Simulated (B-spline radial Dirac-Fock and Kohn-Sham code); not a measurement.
X-ray scattering factor of Cm²⁷⁺

System: curium as Cm²⁷⁺, configuration [Xe] 4f14 5d1.

The computed values come from a radial B-spline solver: Dirac-Fock densities. f₀ is the Fourier transform of the spherical electron density, S the Waller-Hartree incoherent function, and s = sin θ/λ.

```
s (Å⁻¹)      f₀       S
      0  69.000   0.000
   0.05  68.848   0.130
    0.1  68.397   0.513
   0.15  67.658   1.128
    0.2  66.650   1.946
   0.25  65.397   2.930
    0.3  63.929   4.040
   0.35  62.278   5.239
    0.4  60.480   6.495
   0.45  58.570   7.781
    0.5  56.582   9.079
    0.6  52.501  11.662
    0.7  48.455  14.190
    0.8  44.602  16.633
    0.9  41.033  18.963
      1  37.788  21.148
    1.1  34.863  23.168
    1.2  32.238  25.024
    1.4  27.757  28.332
    1.6  24.122  31.279
    1.8  21.189  34.002
      2  18.862  36.557
    2.5  15.078  42.302
      3  12.881  47.009
    3.5  11.132  50.590
      4   9.503  53.283
      5   6.917  57.109
      6   5.475  59.780
```

f₀ starts at the number of electrons, 69, and has fallen to half at s ≈ 1.11 Å⁻¹. The sum of ⟨r²⟩ over the electrons is 8.249 bohr².
